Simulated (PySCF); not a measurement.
**Group charges in `CP(n1cccc1)C(F)(F)F`**

C6H7F3NP.
SMILES with atom numbers: `[CH3:1][P:2]([n:3]1[cH:4][cH:5][cH:6][cH:7]1)[C:8]([F:9])([F:10])[F:11]` (hydrogens: H12, H13, H14 on C1; H15 on C4; H16 on C5; H17 on C6; H18 on C7)

Cartesian coordinates in Å at the GFN2-xTB level; atoms count from 1:
```xyz
18
C6H7F3NP angstrom
C     -2.0398   -0.9292   -0.5634
P     -0.9600    0.4906   -1.0301
N      0.5423    0.0120   -0.3799
C      1.7202    0.2402   -1.0613
C      2.7527   -0.2703   -0.3417
C      2.2004   -0.8375    0.8325
C      0.8539   -0.6556    0.7836
C     -1.5383    1.6066    0.4076
F     -2.7904    2.0325    0.1785
F     -1.5541    1.0152    1.6132
F     -0.7611    2.6898    0.5171
H     -1.7605   -1.7852   -1.1754
H     -3.0721   -0.6622   -0.7867
H     -1.9498   -1.1872    0.4908
H      1.7077    0.7521   -2.0041
H      3.7911   -0.2500   -0.6073
H      2.7452   -1.3230    1.6181
H      0.1037   -0.9326    1.4968
```

Atomic charges (e) from the PBE0/pcSseg-1 density (PySCF):

```tsv
atom	Mulliken	IAO	Hirshfeld	ESP-fitted
C1	-0.5154	-0.6256	-0.1685	-0.1585
P2	+0.5457	+0.6427	+0.2176	-0.2461
N3	-0.7308	-0.2938	-0.0696	+0.5385
C4	+0.1653	-0.1087	-0.0369	-0.3054
C5	-0.1601	-0.2155	-0.0916	-0.2088
C6	-0.1616	-0.2055	-0.0870	-0.2167
C7	+0.1657	-0.1196	-0.0399	-0.4870
C8	+0.6119	+0.6155	+0.2035	+0.5485
F9	-0.2705	-0.2834	-0.0988	-0.1596
F10	-0.2687	-0.2816	-0.0817	-0.1946
F11	-0.2603	-0.2725	-0.0968	-0.2005
H12	+0.1653	+0.1714	+0.0541	+0.1146
H13	+0.1641	+0.1719	+0.0520	+0.1180
H14	+0.1608	+0.1583	+0.0421	+0.0229
H15	+0.1059	+0.1643	+0.0503	+0.1708
H16	+0.0834	+0.1611	+0.0526	+0.1854
H17	+0.0836	+0.1604	+0.0529	+0.1984
H18	+0.1157	+0.1607	+0.0456	+0.2801
```

Cut each of the bonds C1–P2, P2–N3 and C8–P2 in turn and sum the charges on the side of the atom named first.

In e; the other side holds the opposite charge:

| bond cut | piece | atoms | Mulliken | IAO | Hirshfeld | ESP-fitted |
| --- | --- | --- | --- | --- | --- | --- |
| C1–P2 | CH3 | 4 | -0.025 | -0.124 | -0.020 | +0.097 |
| P2–N3 | C2H3F3P | 9 | +0.333 | +0.297 | +0.123 | -0.155 |
| C8–P2 | CF3 | 4 | -0.188 | -0.222 | -0.074 | -0.006 |

Extremes among these pieces. Mulliken: lowest CF3 at C8, highest C2H3F3P at P2; IAO: lowest CF3 at C8, highest C2H3F3P at P2; Hirshfeld: lowest CF3 at C8, highest C2H3F3P at P2; ESP-fitted: lowest C2H3F3P at P2, highest CH3 at C1.

Do the schemes agree better on the pieces than on the single atoms at the cuts?

The spread between schemes averages 0.308 e for the pieces and 0.589 e for the atoms named first; it is smaller for the piece at 3 of the 3 cuts. On average they agree better on the pieces. The sign differs between schemes (beyond ±0.03 e) for CH3 at C1 and C2H3F3P at P2.

Geometry: GFN2-xTB, one conformer, isolated molecule.

Time and hardware: the PBE0/pcSseg-1 NMR shielding run behind this (18 atoms in its input) took 3.1 min of wall time on one thread (processor not recorded).
